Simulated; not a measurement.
Reactions of C2H4FNO (`O=CNCF`).

Gas-phase electronic energies from the program, PBE0-D4/def2-TZVP geometries. CBS: MP2 limit from def2 TZ/QZ plus the TZ coupled-cluster correction, frozen cores. This one scheme is used for every species. DFT in def2-TZVPP. B3LYP here is the variant with VWN-RPA as its local correlation; programs differ in this. For Ge outer-core shells are correlated without core-valence functions, which leaves a few kJ/mol of doubt a bond. Scalar relativity is left out up to krypton. Each species was taken in one conformer, which may not be the lowest.

| reaction | B3LYP-D4 (kJ/mol) | CCSD/CBS(def2) (kJ/mol) | PBE0-D4 (kJ/mol) | CCSD(T)/CBS(def2) (kJ/mol) |
| --- | --- | --- | --- | --- |
| `O=CNCF` + `[CH3][GeH3]` → `O=C[CH2][GeH3]` + `NCF` | 47 | 40 | 49 | 40 |
| `O=CNCF` + `OCCCF` → `FCCCOCF` + `NC=O` | -8 | -2 | -5 | -3 |
| `O=CNCF` + `SS` → `FCSS` + `NC=O` | -8 | -4 | -8 | -6 |
| `O=CNCF` + CH₃NH₂ → `CNC=O` + `NCF` | -27 | -24 | -27 | -24 |

Largest T1 diagnostic: 0.016, for `NC=O`.

Wall times of runs on species here: PBE0-D4/def2-TZVP vibrational analysis (8 runs), 7 s to 2 min each. They ran on 2 to 4 threads of various AMD EPYC and Arm Neoverse processors (where recorded). Some shared hosts; development build.
